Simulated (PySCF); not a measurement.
A compound of formula C27H18S has these computed shifts in ppm, with the number of atoms in brackets (GIAO KT3/pcSseg-1, gas phase, PySCF SCF with an in-house response code, fitting set def2-universal-JFIT, grid level 2, non-relativistic, on the GFN2-xTB geometry; 13C, 1H against isolated TMS; 33S against isolated CS2).

1H: 10.00 (1), 9.37 (1), 9.30 (1), 9.29 (1), 9.29 (1), 8.82 (1), 8.81 (1), 8.80 (1), 8.06 (1), 8.06 (1), 8.05 (1), 8.04 (1), 7.51 (1), 7.51 (1), 7.45 (1), 2.49 (3)
13C: 133.9 (1), 128.6 (1), 125.0 (1), 124.0 (1), 123.5 (1), 123.5 (1), 123.4 (1), 123.3 (1), 123.1 (1), 122.9 (1), 122.3 (1), 122.2 (1), 122.0 (1), 121.9 (1), 121.8 (1), 121.7 (1), 121.7 (1), 121.5 (1), 121.4 (1), 121.3 (1), 121.1 (1), 121.0 (1), 120.8 (1), 119.8 (1), 119.8 (1), 119.6 (1), 28.3 (1)
33S: 4.1 (1)

Problem. Which structure gave them?

Solution. CSc1cccc2cc3cc4cc5cc6ccccc6cc5cc4cc3cc12. Other isomers were not compared.

The KT3/pcSseg-1 NMR shielding run behind this (46 atoms in its input) needed 32 s of wall time on 2 threads of Arm Neoverse V2, with a peak memory of 1.2 GiB. The host was shared, so the time is rough.
